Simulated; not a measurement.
Effect of the nuclear size on the bohrium ion Bh+, [Rn] 5f14 6d4 7s2. All-electron calculation, Dirac Kohn-Sham, LDA (Slater exchange, Perdew-Wang correlation), spin-unpolarised, spherical densities, finite nucleus; open shells are shared between the two j in proportion to 2j + 1; Fermi nuclear charge, rms radius 5.97 fm. Program: a radial shooting solver on a logarithmic mesh with Libxc functionals. The rms radius is varied about that value; shifts are against it.

rms radius (fm)  total energy shift (eV)  density at nucleus (e/bohr^3)  1s1/2 shift (meV)  2s1/2 shift (meV)  6s1/2 shift (meV)  6p1/2 shift (meV)  7s1/2 shift (meV)  6d5/2 shift (meV)  7p1/2 (empty) shift (meV)
5.1848                              -398                      2.509e+07            -146000             -29200               -122              -8.52              -13.0               6.16                       1.29
5.6328                              -173                      2.344e+07             -63300             -12700              -53.2              -3.72              -5.64               2.68                      0.558
5.9733                                 0                      2.234e+07              0.000              0.000              0.000              0.000              0.000              0.000                      0.000
6.4034                               222                       2.11e+07              81000              16200               68.0               4.79               7.20              -3.42                     -0.709
7.0425                               556                      1.951e+07             203000              40600                170               12.1               18.0              -8.59                      -1.77

Slopes of the eigenvalues against <r^2> in GHz/fm^2, as finite differences over the two radii next to the reference (eigenvalue slopes, not the field-shift constants of lines): 1s1/2 3760000, 2s1/2 753000, 6s1/2 3160, 6p1/2 222, 7s1/2 335, 6d5/2 -159, 7p1/2 (empty) -33.0.

Timing: 5 timed runs behind this took 0.33 to 0.36 s of wall time each (median 0.33 s), on one thread (processor not recorded).
